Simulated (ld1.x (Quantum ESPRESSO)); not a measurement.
**copper: TM pseudisation with LDA (PZ), scalar-relativistic reference atom.**

- Element: Cu (Z = 29)
- Generator: ld1.x (Quantum ESPRESSO) 7.5
- Type: norm-conserving Troullier–Martins (Kleinman–Bylander form)
- Functional: LDA (PZ)
- Relativity: scalar-relativistic
- Frozen core: [Ar]
- Valence charge: 11
- Reference configuration: 3d10 4s1 4p0
- Partial waves: 4p (bound, empty): rc 2.30 bohr; 3d (bound): rc 1.00 bohr; 4s (bound): rc 0.80 bohr
- Local potential: the s channel
- Core correction: none

All-electron outer shells of the reference configuration (LDA (PZ), scalar-relativistic, ld1.x):

| shell | level (eV) | outermost node (bohr) | outermost maximum (bohr) |
| --- | --- | --- | --- |
| 3s | -114.15 | 0.29 | 0.61 |
| 3p | -72.03 | 0.26 | 0.62 |
| 3d | -5.32 | – | 0.60 |
| 4s | -4.87 | 0.89 | 2.24 |
| 4p | -0.79 | 0.98 | 3.52 |

Question: Is a potential produced?

Answer: No. ld1.x (Quantum ESPRESSO) 7.5 stopped with "run_pseudo: Errors in PS-KS equation": the pseudo-atom solver did not find the valence states with the expected number of nodes, which is the usual sign of a ghost state. The 4s radius of 0.80 bohr lies inside the outermost node of the all-electron wave at 0.89 bohr. Before that it printed "Warning: n=1, l=0 expected 0 nodes, found 1".

Timing: the calculation behind this lasted 0.36 s of wall time on one thread (processor not recorded).
